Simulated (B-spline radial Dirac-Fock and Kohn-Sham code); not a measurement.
# X-ray scattering factor of Lr⁹⁴⁺

System: the Lr⁹⁴⁺ ion, [He] 2s2 2p5.

The computed values come from a radial atomic solver: relativistic Hartree-Fock (Dirac-Fock) wave functions, averaged over the configuration. f₀ is the Fourier transform of the spherical electron density, S the Waller-Hartree incoherent function, and s = sin θ/λ. The electron scattering factor follows from the Mott-Bethe formula f_e = 0.023934 Å⁻¹·(Z − f₀)/s².

```
s (Å⁻¹)     f₀      S  f_e (Å)
      0  9.000  0.000        –
   0.05  9.000  0.000  899.922
    0.1  8.999  0.002  224.983
   0.15  8.997  0.004   99.994
    0.2  8.995  0.007   56.248
   0.25  8.992  0.010   36.000
    0.3  8.988  0.015   25.001
   0.35  8.984  0.020   18.369
    0.4  8.979  0.026   14.064
   0.45  8.974  0.033   11.113
    0.5  8.967  0.041    9.002
    0.6  8.953  0.059    6.253
    0.7  8.936  0.080    4.595
    0.8  8.917  0.104    3.518
    0.9  8.895  0.131    2.781
      1  8.870  0.162    2.253
    1.1  8.843  0.195    1.862
    1.2  8.814  0.231    1.565
    1.4  8.748  0.312    1.151
    1.6  8.673  0.404    0.882
    1.8  8.589  0.506    0.697
      2  8.497  0.618    0.565
    2.5  8.233  0.935    0.363
      3  7.925  1.296    0.253
    3.5  7.584  1.687    0.186
      4  7.218  2.099    0.143
      5  6.443  2.937    0.092
      6  5.661  3.742    0.065
```

f₀ starts at the number of electrons, 9. The sum of ⟨r²⟩ over the electrons is 0.01779 bohr². For an ion f_e diverges as s goes to zero, because of the net charge.
